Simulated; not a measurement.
Program: an electronic-structure code. Geometries: PBE0-D4/def2-TZVP. ΔE: electronic, gas phase. CCSD(T)/CBS is the MP2 limit (def2-TZVPP, def2-QZVPP) plus CCSD(T) − MP2 in def2-TZVPP, frozen cores. This one scheme is used for every species. Functionals use def2-TZVPP. B3LYP here is the variant with VWN-RPA as its local correlation; programs differ in this. Each species was taken in one conformer, which may not be the lowest.

`BOC[SiH2]C` + `[AlH2][SH]` → `C[SiH2]C[S][AlH2]` + `BO`  (substitution at a C–O bond)

Is it downhill or uphill in electronic energy at CCSD(T)/CBS, and by how much? (Estimate.)

Computed: Downhill: ΔE = -15.1 kJ/mol.

What do these levels give: r2SCAN-D4, B3LYP-D4, ωB97M-V, B2PLYP, PBE, PBE0, MP2/def2-TZVPP, SCS-MP2/def2-TZVPP, CCSD/def2-TZVPP, HF/def2-QZVPP, MP2/def2-QZVPP, HF/CBS(def2)? (Estimate.)

Computed: r2SCAN-D4 -11.6, B3LYP-D4 -3.8, ωB97M-V -12.5, B2PLYP -3.8, PBE -8.0, PBE0 -10.4, MP2/def2-TZVPP -22.9, SCS-MP2/def2-TZVPP -13.0, CCSD/def2-TZVPP -6.3, HF/def2-QZVPP 13.5, MP2/def2-QZVPP -25.6, HF/CBS(def2) 13.5 kJ/mol.

Largest T1 diagnostic among the species: 0.014.

The D4 term adds −9.5 kJ/mol with B3LYP and −5.0 kJ/mol with PBE0; it sums over pairs of atoms, weighted by their polarisabilities, and B3LYP, whose exchange is more repulsive, gets the larger term. In def2-TZVPP, CCSD(T) changes the Hartree–Fock value by −24.1 kJ/mol (the triples alone add −4.2 kJ/mol) and MP2 changes it by −36.5 kJ/mol.

Wall-clock times of runs on species here (5 to 14 atoms): PBE0-D4/def2-TZVPP single point (4 runs), 0.65 to 6 s each; B97M-V/def2-TZVPP single point (3 runs), 2.5 to 12 s each; PBE0-D4/def2-TZVP vibrational analysis (3 runs), 13 s to 3.7 min each; CCSD(T)/def2-TZVPP single point (4 runs), 2.5 s to 18 min each. They ran on 2 to 4 threads of Arm Neoverse V1 (where recorded). Some hosts were shared, and the program was a development build.
